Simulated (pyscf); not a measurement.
Single points on ωB97X-D3(BJ)/def2-SVP structures (PySCF, gas phase).

SMILES: [OH][Al]([OH])[O]CCC
```xyz
16

C     -0.6458    -0.1563    -2.2832
C     -1.2716    -0.7308    -1.0118
C     -1.7609     0.3419    -0.0390
O     -0.7665     1.2638     0.3115
Al     0.9206     1.3094     0.2108
O      1.7327     2.8041     0.1949
O      1.8332    -0.1249     0.1628
H      0.3365     0.3073    -2.0869
H     -1.2955     0.6017    -2.7510
H     -0.4561    -0.9482    -3.0241
H     -0.5338    -1.3759    -0.5045
H     -2.1317    -1.3704    -1.2746
H     -2.6025     0.8949    -0.4993
H     -2.1587    -0.1434     0.8721
H      1.2815     3.6507     0.2156
H      2.7902    -0.1418     0.0986
```

**Question.** How much does it cost (ΔH, 298 K, ωB97M-D3(BJ)/def2-TZVP) to split H₃C–CH₂–CH₂–O–Al(OH)–OH (SMILES CCC[O][Al]([OH])[OH]) at its Al–O bond into H₃C–CH₂–CH₂–O• + [HO–Al–OH]•?

**Answer.** Al–O to H₃C–CH₂–CH₂–O• + [HO–Al–OH]•: 476.5 kJ/mol. The 7 functionals that were run give +428.6 (PBE) to +478.2 kJ/mol (M06-2X). The radicals are drawn with the spin at the cut bond; how far it spreads was not checked. H₃C–CH₂–CH₂–O• lies 32.9 kJ/mol over its isomer H₃C–CH₂–CH•–OH (electronic energy, ωB97M-D3(BJ)/def2-TZVP). Other isomers of [HO–Al–OH]• were not searched in full and may lie lower.
